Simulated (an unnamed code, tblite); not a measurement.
Removing and adding an electron: Na(C5H4Me) (C6H7Na). The state is a singlet with charge 0. Geometry: PBE-D4/def2-SVP. The unnamed code, gas phase; energy differences of separate SCF runs; the oxidised species was run as a doublet alone; the reduced species was run as a doublet alone.

```xyz
14

Na    2.141   -0.570    0.511
C    -0.266   -0.280   -0.370
C    -0.908   -1.143   -1.425
C    -0.354   -0.469    1.047
C     0.261    0.649    1.695
C     0.739    1.534    0.681
C     0.417    0.959   -0.590
H    -0.357   -1.108   -2.388
H    -1.949   -0.817   -1.647
H    -0.972   -2.207   -1.114
H    -0.874   -1.300    1.546
H     0.307    0.823    2.779
H     1.218    2.509    0.846
H     0.596    1.421   -1.572
```

The xTB rows come from tblite. Correlated methods freeze 7 core orbitals; core or outer-core shells of Na are correlated, in sets that lack core-valence functions. The rows differ in basis, and correlated rows in double-zeta sets carry the largest basis error.

```json
{"level": "GFN1-xTB", "−HOMO (eV)": "9.10", "vertical IE (eV)": "12.05", "−LUMO (eV)": "5.61", "vertical EA (eV)": "2.82", "HOMO–LUMO gap (eV)": "3.49", "IE − EA (eV)": "9.23", "remarks": "–"}
{"level": "GFN2-xTB", "−HOMO (eV)": "8.19", "vertical IE (eV)": "11.25", "−LUMO (eV)": "7.96", "vertical EA (eV)": "4.00", "HOMO–LUMO gap (eV)": "0.23", "IE − EA (eV)": "7.26", "remarks": "–"}
{"level": "LDA (SPW92)/def2-TZVP", "−HOMO (eV)": "4.21", "vertical IE (eV)": "7.03", "−LUMO (eV)": "1.80", "vertical EA (eV)": "–", "HOMO–LUMO gap (eV)": "2.40", "IE − EA (eV)": "–", "remarks": "–"}
{"level": "LDA (SPW92)/def2-TZVPD", "−HOMO (eV)": "4.22", "vertical IE (eV)": "–", "−LUMO (eV)": "1.80", "vertical EA (eV)": "0.54", "HOMO–LUMO gap (eV)": "2.42", "IE − EA (eV)": "–", "remarks": "HOMO above zero (-1 doublet)"}
{"level": "PBE-D4/def2-TZVPD", "−HOMO (eV)": "4.04", "vertical IE (eV)": "–", "−LUMO (eV)": "1.86", "vertical EA (eV)": "0.56", "HOMO–LUMO gap (eV)": "2.18", "IE − EA (eV)": "–", "remarks": "HOMO above zero (-1 doublet)"}
{"level": "CCSD/def2-SVP", "−HOMO (eV)": "–", "vertical IE (eV)": "6.50", "−LUMO (eV)": "–", "vertical EA (eV)": "–", "HOMO–LUMO gap (eV)": "–", "IE − EA (eV)": "–", "remarks": "spin-contaminated (⟨S²⟩ 0.97) (+1 doublet)"}
```

Problem. Estimate the rows for HF/def2-SVP, PBE-D4/def2-TZVP, PBE0-D4/def2-TZVP, PBE0-D4/def2-TZVPD, CCSD(T)/def2-SVP.

Solution. 
```json
{"level": "HF/def2-SVP", "−HOMO (eV)": "–", "vertical IE (eV)": "5.50", "−LUMO (eV)": "–", "vertical EA (eV)": "–", "HOMO–LUMO gap (eV)": "–", "IE − EA (eV)": "–", "remarks": "spin-contaminated (⟨S²⟩ 0.97) (+1 doublet)"}
{"level": "PBE-D4/def2-TZVP", "−HOMO (eV)": "4.01", "vertical IE (eV)": "6.80", "−LUMO (eV)": "1.86", "vertical EA (eV)": "–", "HOMO–LUMO gap (eV)": "2.16", "IE − EA (eV)": "–", "remarks": "–"}
{"level": "PBE0-D4/def2-TZVP", "−HOMO (eV)": "4.94", "vertical IE (eV)": "6.78", "−LUMO (eV)": "1.29", "vertical EA (eV)": "–", "HOMO–LUMO gap (eV)": "3.65", "IE − EA (eV)": "–", "remarks": "–"}
{"level": "PBE0-D4/def2-TZVPD", "−HOMO (eV)": "4.96", "vertical IE (eV)": "–", "−LUMO (eV)": "1.29", "vertical EA (eV)": "0.52", "HOMO–LUMO gap (eV)": "3.67", "IE − EA (eV)": "–", "remarks": "HOMO above zero (-1 doublet)"}
{"level": "CCSD(T)/def2-SVP", "−HOMO (eV)": "–", "vertical IE (eV)": "6.57", "−LUMO (eV)": "–", "vertical EA (eV)": "–", "HOMO–LUMO gap (eV)": "–", "IE − EA (eV)": "–", "remarks": "spin-contaminated (⟨S²⟩ 0.97) (+1 doublet)"}
```

Run but left out: MP2/def2-SVP (charge +1 doublet: ⟨S²⟩ 0.97, where a pure state has 0.75).   A HOMO above zero means that the electron is unbound at that level or that self-interaction error raises the level; the energy of removing that electron tells which. Raw xTB energy differences between charge states are shifted by several eV; the methods need an empirical correction for them.

Time and hardware: inputs of 14 atoms, wall time on Arm Neoverse N1. PBE-D4/def2-TZVP single point in the unnamed code (2 runs), 4.9 to 15 s each on 4 threads; PBE-D4/def2-TZVPD single point in the unnamed code (2 runs), 9 to 19 s each on 4 threads; PBE0-D4/def2-TZVPD single point in the unnamed code (2 runs), 12 to 33 s each on 4 threads; PBE0-D4/def2-TZVP single point in the unnamed code (2 runs), 7.5 to 42 s each on 4 threads; CCSD(T)/def2-SVP single point in the unnamed code (2 runs), 38 s to 2.9 min each on 4 threads. The hosts were shared with other jobs. The unnamed code was a development build.
